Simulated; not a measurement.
Program: an electronic-structure code.

Input:

```yaml
crystal:
  lattice:
    - [6.229962, 0.0, 0.0]
    - [0.0, 6.229962, 0.0]
    - [0.0, 0.0, 6.229962]
  atoms:
    - { symbol: O, position: [0.54747753, 0.22478574, 0.12905898] }
    - { symbol: H, position: [0.39086534, 0.21702775, 0.15365259] }
    - { symbol: H, position: [0.57822982, 0.12667308, 0.01634715] }
    - { symbol: O, position: [0.90928567, 0.51191615, 0.23453356] }
    - { symbol: H, position: [0.79749272, 0.61448907, 0.2371829] }
    - { symbol: H, position: [0.82912968, 0.37883128, 0.25708026] }
    - { symbol: O, position: [0.12894089, 0.59367391, 0.73534855] }
    - { symbol: H, position: [-0.026774, 0.60194081, 0.73248003] }
    - { symbol: H, position: [0.15928886, 0.46800027, 0.640549] }
    - { symbol: O, position: [0.34563842, 0.72445345, 0.25644692] }
    - { symbol: H, position: [0.39342979, 0.80236329, 0.13178045] }
    - { symbol: H, position: [0.19697951, 0.67066726, 0.23270056] }
    - { symbol: Zn, position: [0.28112282, 0.85689241, 0.57238662] }
    - { symbol: Cl, position: [0.57811982, 0.88392453, 0.75751067] }
    - { symbol: Cl, position: [0.05660027, 0.10902102, 0.4765758] }
basis:
  ecutwfc: 420.0
kpoints:
  mp_grid: { grid: [1, 1, 1] }
hamiltonian:
  xc: pbe
scf:
  occupations: { method: fermi_dirac, width: 0.02 }
  lower_state_search: "off"
  max_iter: 65
md:
  timestep: 0.75
  n_steps: 25
  ensemble: nve
  temperature: 250.0
  initial_velocities: maxwell_boltzmann
  seed: 448988
  friction: 0.01
```

Run as:

```bash
$ dft run input.yaml --threads 1 --pin off --max-ram 3072MiB --backend cpu --events-out ev --progress --plain --runs-dir out
```

Question: What does the program answer?

Answer: The input was rejected before any iteration.

```
Error: invalid value for `md.friction`: only applies to ensemble: nvt_langevin or npt_langevin — drop it or switch ensemble
```

Timing: the PBE dynamics run behind this (15 atoms in its input) lasted 0.01 s of wall time on one thread of Arm Neoverse V2. The host was shared, so the time is rough. The program was a development build.
